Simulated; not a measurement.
By single points with PBE0-D3(BJ)/def2-SVP, the state of multiplicity 3 lies within 0.02 eV of this one, so their order isn't settled. The geometry has D4d symmetry (within 0.05 Å) and had no frequency check at the DFT level, so a distortion to lower symmetry isn't ruled out.

Cartesian coordinates (Å):
```xyz
17

Mg    -0.0003    -0.0001     0.0000
C      1.9210     0.0010     1.3269
O      2.8060     0.0020     2.0436
C      0.0011     1.9195     1.3272
O      0.0020     2.8041     2.0446
C     -1.9174    -0.0003     1.3312
O     -2.8008     0.0001     2.0501
C      0.0016    -1.9196     1.3298
O      0.0022    -2.8025     2.0492
C      1.3552     1.3569    -1.3308
O      1.9798     1.9817    -2.0495
C     -1.3591     1.3568    -1.3277
O     -1.9856     1.9819    -2.0445
C     -1.3584    -1.3580    -1.3272
O     -1.9842    -1.9829    -2.0448
C      1.3562    -1.3578    -1.3297
O      1.9808    -1.9828    -2.0482
```
Charge 0, spin multiplicity 1.

Method: frozen-core CCSD(T)/def2-SVP // PBE0-D3(BJ)/def2-SVP. The restricted HF reference is unstable towards unrestricted orbitals.

```
Property                         Value
----------------------  --------------
HF energy               -1100.55757 Ha
MP2 correlation energy     -2.47075 Ha
```

Task: Estimate the CCSD correlation energy, the (T) correction, the total energy and the T1 diagnostic.

Result: 
The CCSD correlation energy is -2.48104 Ha and the (T) correction is -0.11139 Ha. The CCSD(T) total energy comes out as -1103.15001 Ha and the T1 diagnostic is 0.019.
